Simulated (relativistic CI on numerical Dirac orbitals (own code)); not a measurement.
**Level scheme of Bk49+**

These numbers are calculated, not measured: Dirac-Coulomb-Breit CI, KLI orbitals optimised for each configuration, QED by a radiative potential, unscaled Slater integrals (own radial code, finite nucleus).

CI space (outside the closed core [Ar] 3d10): 4s²4p⁶4d¹⁰4f², 4s²4p⁶4d⁹4f³, 4s²4p⁵4d¹⁰4f³, 4s²4p⁶4d¹⁰4f5s, 4s²4p⁶4d¹⁰4f5p, 4s4p⁶4d¹⁰4f³, 4s²4p⁶4d¹⁰5s², 4s²4p⁶4d⁹4f²5s, 4s²4p⁶4d¹⁰4f5d, 4s²4p⁶4d¹⁰5s5p, 4s²4p⁶4d¹⁰5p², 4s²4p⁶4d⁹4f5s², 4s²4p⁶4d¹⁰5s5d, 4s²4p⁶4d¹⁰4f5f, 4s²4p⁶4d⁹4f²5p, 4p⁶4d¹⁰4f⁴. Levels of other configurations are missing.

The lowest level is 4s²4p⁶4d¹⁰4f² ³H4, with 80 % of that term; Hund's rules for 4s²4p⁶4d¹⁰4f² give ³H with J = 4, in agreement.

```
No.  Configuration  Term   J   E (eV)    %  Next component (%)        jj configuration (%)
  1  4s²4p⁶4d¹⁰4f²    ³H   4    0.000   80               18 ¹G               4f5/2^2 (100)
  2  4s²4p⁶4d¹⁰4f²    ³F   2    5.041   70               27 ¹D                4f5/2^2 (97)
  3  4s²4p⁶4d¹⁰4f²    ³P   0   18.583   75               25 ¹S                4f5/2^2 (96)
  4  4s²4p⁶4d¹⁰4f²    ³H   5   19.656  100                               4f5/2 4f7/2 (100)
  5  4s²4p⁶4d¹⁰4f²    ¹G   4   22.261   44               39 ³F           4f5/2 4f7/2 (100)
  6  4s²4p⁶4d¹⁰4f²    ³F   3   22.625  100                               4f5/2 4f7/2 (100)
  7  4s²4p⁶4d¹⁰4f²    ¹I   6   28.468   59               41 ³H            4f5/2 4f7/2 (91)
  8  4s²4p⁶4d¹⁰4f²    ³P   2   29.380   49               27 ¹D            4f5/2 4f7/2 (96)
  9  4s²4p⁶4d¹⁰4f²    ³P   1   33.136  100                               4f5/2 4f7/2 (100)
 10  4s²4p⁶4d¹⁰4f²    ³H   6   43.127   59               41 ¹I                4f7/2^2 (91)
 11  4s²4p⁶4d¹⁰4f²    ³F   4   43.203   59               38 ¹G               4f7/2^2 (100)
 12  4s²4p⁶4d¹⁰4f²    ³P   2   50.910   47               46 ¹D                4f7/2^2 (98)
 13  4s²4p⁶4d¹⁰4f²    ¹S   0   65.384   75               25 ³P                4f7/2^2 (96)
 14    4d⁹4f³(4I°)   ⁵H°   4  314.634   26              21 ³G°        4d5/2^5 4f5/2^3 (96)
 15    4d⁹4f³(4I°)   ⁵H°   3  315.278   39              24 ⁵G°        4d5/2^5 4f5/2^3 (89)
 16    4d⁹4f³(4I°)   ⁵G°   2  316.396   72              24 ³F°        4d5/2^5 4f5/2^3 (90)
 17    4d⁹4f³(4I°)   ⁵I°   5  317.672   22              22 ³H°        4d5/2^5 4f5/2^3 (95)
 18    4d⁹4f³(4I°)   ³L°   7  320.332   35              20 ⁵L°        4d5/2^5 4f5/2^3 (96)
 19    4d⁹4f³(4I°)   ³K°   6  320.367   23              21 ⁵K°        4d5/2^5 4f5/2^3 (97)
 20    4d⁹4f³(2D°)   ³D°   2  320.588   28              17 ⁵F°        4d5/2^5 4f5/2^3 (94)
 21    4d⁹4f³(4F°)   ⁵D°   1  322.463   26              24 ³P°        4d5/2^5 4f5/2^3 (92)
 22    4d⁹4f³(2D°)   ³G°   4  324.879   25              19 ³F°        4d5/2^5 4f5/2^3 (93)
 23    4d⁹4f³(2D°)   ³F°   3  326.770   24              22 ³D°        4d5/2^5 4f5/2^3 (91)
 24    4d⁹4f³(4G°)   ⁵D°   0  328.388   61              35 ³P°        4d5/2^5 4f5/2^3 (83)
 25    4d⁹4f³(4I°)   ⁵H°   5  332.346   41              19 ⁵G°  4d5/2^5 4f5/2^2 4f7/2 (92)
 26    4d⁹4f³(4G°)   ⁵G°   3  333.478   28              20 ³F°        4d5/2^5 4f5/2^3 (81)
 27    4d⁹4f³(4I°)   ⁵G°   4  334.646   19              17 ³F°  4d5/2^5 4f5/2^2 4f7/2 (91)
 28    4d⁹4f³(2F°)   ³H°   5  334.658   23              16 ³G°        4d5/2^5 4f5/2^3 (83)
 29    4d⁹4f³(4I°)   ⁵I°   6  335.251   37              28 ⁵H°  4d5/2^5 4f5/2^2 4f7/2 (92)
 30    4d⁹4f³(4G°)   ⁵D°   1  335.329   24              22 ⁵P°        4d5/2^5 4f5/2^3 (85)
 31    4d⁹4f³(4F°)   ⁵D°   3  335.451   33              21 ⁵F°  4d5/2^5 4f5/2^2 4f7/2 (94)
 32    4d⁹4f³(2K°)   ³H°   4  335.498   40              23 ⁵G°  4d5/2^5 4f5/2^2 4f7/2 (91)
 33    4d⁹4f³(4I°)   ⁵G°   3  335.769   42              24 ³G°  4d5/2^5 4f5/2^2 4f7/2 (91)
 34    4d⁹4f³(4I°)   ⁵L°   8  335.883   49              27 ³L°  4d5/2^5 4f5/2^2 4f7/2 (98)
 35   4s²4p⁶4d⁹4f³   ³D°   2  336.452   18              17 ⁵D°        4d5/2^5 4f5/2^3 (78)
 36    4d⁹4f³(4I°)   ⁵K°   7  337.011   42              17 ⁵I°  4d5/2^5 4f5/2^2 4f7/2 (96)
 37    4d⁹4f³(2F°)   ³G°   4  338.240   19              16 ³F°        4d5/2^5 4f5/2^3 (82)
 38    4d⁹4f³(4I°)   ³I°   5  338.462   31              23 ³G°  4d5/2^5 4f5/2^2 4f7/2 (97)
 39    4d⁹4f³(4G°)   ⁵D°   2  339.025   31              18 ⁵P°  4d5/2^5 4f5/2^2 4f7/2 (87)
 40    4d⁹4f³(2G°)   ³F°   3  339.717   33              20 ³D°  4d5/2^5 4f5/2^2 4f7/2 (88)
 41    4d⁹4f³(2K°)   ³H°   4  340.066   28              22 ¹G°  4d5/2^5 4f5/2^2 4f7/2 (91)
 42    4d⁹4f³(4F°)   ⁵G°   5  340.181   30              23 ³H°  4d5/2^5 4f5/2^2 4f7/2 (91)
 43    4d⁹4f³(2K°)   ³M°   9  340.447   31              27 ⁵L°  4d5/2^5 4f5/2^2 4f7/2 (93)
 44    4d⁹4f³(2G°)   ³H°   6  340.630   33              18 ⁵G°  4d5/2^5 4f5/2^2 4f7/2 (94)
 45    4d⁹4f³(4F°)   ³F°   2  340.983   26              17 ⁵S°  4d5/2^5 4f5/2^2 4f7/2 (93)
 46    4d⁹4f³(4S°)   ⁵D°   4  341.662   27              21 ³F°  4d5/2^5 4f5/2^2 4f7/2 (93)
 47    4d⁹4f³(2K°)   ³I°   5  341.707   24              23 ³H°  4d5/2^5 4f5/2^2 4f7/2 (90)
 48    4d⁹4f³(2K°)   ³M°  10  342.198   42              24 ³N°  4d5/2^5 4f5/2^2 4f7/2 (95)
 49    4d⁹4f³(2G°)   ³I°   7  342.200   27              26 ³L°  4d5/2^5 4f5/2^2 4f7/2 (94)
 50    4d⁹4f³(4I°)   ³K°   6  342.566   26              23 ³I°  4d5/2^5 4f5/2^2 4f7/2 (91)
 51    4d⁹4f³(2G°)   ³I°   7  342.686   41              22 ⁵H°  4d5/2^5 4f5/2^2 4f7/2 (91)
 52    4d⁹4f³(4G°)   ⁵D°   1  342.877   35              32 ³D°  4d5/2^5 4f5/2^2 4f7/2 (94)
 53    4d⁹4f³(2H°)   ³F°   2  342.917   36              23 ⁵G°  4d5/2^5 4f5/2^2 4f7/2 (86)
 54    4d⁹4f³(2K°)   ¹I°   6  343.882   22              22 ³H°  4d5/2^5 4f5/2^2 4f7/2 (94)
 55    4d⁹4f³(4D°)   ³P°   0  343.998   48              32 ⁵D°  4d5/2^5 4f5/2^2 4f7/2 (84)
 56    4d⁹4f³(2K°)   ³L°   8  344.047   33              31 ³K°  4d5/2^5 4f5/2^2 4f7/2 (93)
 57    4d⁹4f³(4F°)   ³H°   4  344.498   30              23 ³F°  4d5/2^5 4f5/2^2 4f7/2 (95)
 58    4d⁹4f³(4F°)   ³G°   3  345.024   24              19 ³D°  4d5/2^5 4f5/2^2 4f7/2 (94)
 59    4d⁹4f³(4S°)   ³D°   2  345.773   30              20 ¹D°  4d5/2^5 4f5/2^2 4f7/2 (95)
 60    4d⁹4f³(4F°)   ⁵H°   6  346.037   27              23 ³I°  4d5/2^5 4f5/2^2 4f7/2 (92)
 61    4d⁹4f³(2G°)   ³H°   5  347.291   25              21 ¹H°  4d5/2^5 4f5/2^2 4f7/2 (88)
 62    4d⁹4f³(2G°)   ³F°   2  347.552   40              19 ⁵G°  4d5/2^5 4f5/2^2 4f7/2 (96)
 63    4d⁹4f³(2K°)   ¹L°   8  347.912   27              26 ³K°  4d5/2^5 4f5/2^2 4f7/2 (89)
 64    4d⁹4f³(2G°)   ³D°   1  348.702   51              22 ⁵D°  4d5/2^5 4f5/2^2 4f7/2 (97)
 65    4d⁹4f³(2D°)   ³S°   1  349.185   29              18 ³P°  4d5/2^5 4f5/2^2 4f7/2 (88)
 66    4d⁹4f³(2I°)   ³G°   3  349.277   39              14 ¹F°  4d5/2^5 4f5/2^2 4f7/2 (93)
 67    4d⁹4f³(2I°)   ³H°   4  349.561   24              17 ⁵G°  4d5/2^5 4f5/2^2 4f7/2 (93)
 68    4d⁹4f³(4G°)   ⁵I°   6  349.759   38              28 ³I°  4d5/2^5 4f5/2^2 4f7/2 (93)
 69    4d⁹4f³(4G°)   ⁵D°   0  350.264   57              26 ³P°  4d5/2^5 4f5/2^2 4f7/2 (96)
 70    4d⁹4f³(4F°)   ³G°   4  350.785   19              18 ³H°  4d5/2^5 4f5/2^2 4f7/2 (88)
```

Energies count from the lowest computed level; ° marks odd parity. Percentages are summed over parent terms; the parents shown are those of the largest component, closed shells are left out there. Filled j subshells are mostly left out of the jj labels.

The mean weight of the leading LS term, summed over parents, in these 70 levels is 40 %, and that of the leading jj configuration (from the same eigenvectors) 92 %, so jj coupling describes them better and the LS labels are nominal.

At this charge energies of transitions that change n are usually good to better than 1 %, and those within a shell (Δn = 0) to a few per cent.

LS names give the leading component of a level, which can be under half, so a name can repeat, a term be missing and a line seem to break the LS rules.

The calculation behind this took 1.1 s on one thread (processor not recorded).
